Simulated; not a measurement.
Hf+, 71 electrons, occupied as [Xe] 4f14 5d1 6s2. Method: Dirac Kohn-Sham, PBE, spin-unpolarised, spherical densities, point nucleus; open shells are shared between the two j in proportion to 2j + 1; computed with a radial shooting solver on a logarithmic mesh with Libxc functionals.

Spin-orbit splittings of the eigenvalues, e(l+1/2) - e(l-1/2), with zeta = 2 splitting/(2l+1) and mean radii in bohr:

shell  occ.  splitting (eV)  zeta (eV)  <r> j=l-1/2  <r> j=l+1/2
2p        6            1192      794.6      0.06612      0.07385
3p        6           255.4      170.3       0.1981       0.2125
3d       10           55.71      22.28       0.1863       0.1908
4p        6           58.44      38.96       0.4746       0.5075
4d       10           10.70      4.280       0.5286       0.5401
4f       14           1.745     0.4987       0.6692       0.6817
5p        6           7.862      5.242        1.260        1.367
5d        1          0.5656     0.2262        2.129        2.203

The calculation behind this took 0.18 s of wall time on one thread (processor not recorded).
